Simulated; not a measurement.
Start from `B[Si@@H]1C[C@H]1F` and change one atom or group (the configuration at a centre changes too) to get `F[C@H]1C[Si@@H]1Br`.

PBE0-D4/def2-TZVP geometries, multiplicity 1.

Scalar relativity is left out up to krypton.

```
                               property  `B[Si@@H]1C[C@H]1F`
      LUMO energy (PBE/def2-TZVPP) / eV                -3.36
    LUMO energy (B3LYP/def2-TZVPP) / eV                -2.73
     LUMO energy (PBE0/def2-TZVPP) / eV                -2.55
  LUMO energy (ωB97M-V/def2-TZVPP) / eV                -0.69
HOMO–LUMO gap (ωB97M-V/def2-TZVPP) / eV                 8.19
      HOMO energy (PBE/def2-TZVPP) / eV                -5.91
```

**Question.** Give the same properties after the change, and the shifts. (Estimate.)

**Answer.** The program gave:
```
                               property  `F[C@H]1C[Si@@H]1Br`  shift
      LUMO energy (PBE/def2-TZVPP) / eV                 -1.27   2.09
    LUMO energy (B3LYP/def2-TZVPP) / eV                 -0.58   2.15
     LUMO energy (PBE0/def2-TZVPP) / eV                 -0.35   2.20
  LUMO energy (ωB97M-V/def2-TZVPP) / eV                  1.58   2.27
HOMO–LUMO gap (ωB97M-V/def2-TZVPP) / eV                 10.96   2.77
      HOMO energy (PBE/def2-TZVPP) / eV                 -5.98  -0.07
```

With PBE0 the HOMO falls by 0.34 eV and the LUMO rises by 2.20 eV, so the gap widens by about 2.54 eV. PBE moves the HOMO by -0.07 eV and ωB97M-V by -0.50 eV.

B3LYP here is the variant with VWN-RPA as its local correlation; programs differ in this.

Spin–orbit coupling is left out; it splits and shifts lone-pair levels of the heavy atoms by tenths of an eV.

Positive LUMOs are unbound, so they and the gaps depend on the basis.

Wall-clock times of runs on species here (9 to 11 atoms): PBE0-D4/def2-TZVPP single point (2 runs), 2.1 to 2.7 s each; wB97M-V/def2-TZVPP single point (2 runs), 7.5 to 11 s each; PBE0-D4/def2-TZVP relaxation (2 runs), 17 to 36 s each. They ran on 4 threads of Arm Neoverse V1 or Intel Xeon 6975P-C. The hosts were shared with other jobs. The program was a development build.
